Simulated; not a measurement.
Correlation energies from several functionals, in hartree. Species: Ca+ [Ar] 4s1; Ca2+ [Ar]; N5+ [He]; Rb [Kr] 5s1; Lr2+ [Rn] 5f14 7s1. All-electron calculation, non-relativistic Kohn-Sham, PBE, spin-polarised, spherical densities, point nucleus. Program: a radial shooting solver on a logarithmic mesh with Libxc functionals. Every spin shell is full or empty, so the densities are truly spherical. Functionals are evaluated on that one density, not self-consistently.

| functional | Ca+ | Ca2+ | N5+ | Rb | Lr2+ |
|---|---|---|---|---|---|
| PW92 | -1.5363 | -1.5128 | -0.18149 | -3.3448 | -11.006 |
| VWN5 | -1.5435 | -1.5199 | -0.18245 | -3.3598 | -11.049 |
| Wigner | -0.95834 | -0.94684 | -0.10788 | -1.9277 | -5.4796 |
| Chachiyo | -1.5099 | -1.4869 | -0.17860 | -3.2971 | -10.897 |
| LYP | -0.80439 | -0.78864 | -0.050363 | -1.7827 | -5.6501 |
| P86 | -0.85628 | -0.84273 | -0.064140 | -2.0494 | -7.4165 |
| PW91 | -0.82171 | -0.81191 | -0.058319 | -1.9509 | -7.0922 |
| AM05 | -1.3979 | -1.3773 | -0.15819 | -3.0923 | -10.431 |
| OP (B88) | -0.77471 | -0.76809 | -0.073335 | -1.7203 | -5.5729 |
| TPSS | -0.75220 | -0.74492 | -0.048165 | -1.8008 | -6.6258 |
| revTPSS | -0.76897 | -0.76067 | -0.050360 | -1.8280 | -6.6707 |
| SCAN | -0.74331 | -0.72439 | -0.043257 | -1.7982 | -6.6987 |
| r2SCAN | -0.75062 | -0.73168 | -0.043257 | -1.8132 | -6.7019 |
| Tao-Mo | -0.69433 | -0.68637 | -0.032768 | -1.7194 | -6.5138 |

Run times: 5 timed runs behind this took 0.06 to 0.34 s of wall time each (median 0.13 s), on one thread (processor not recorded).
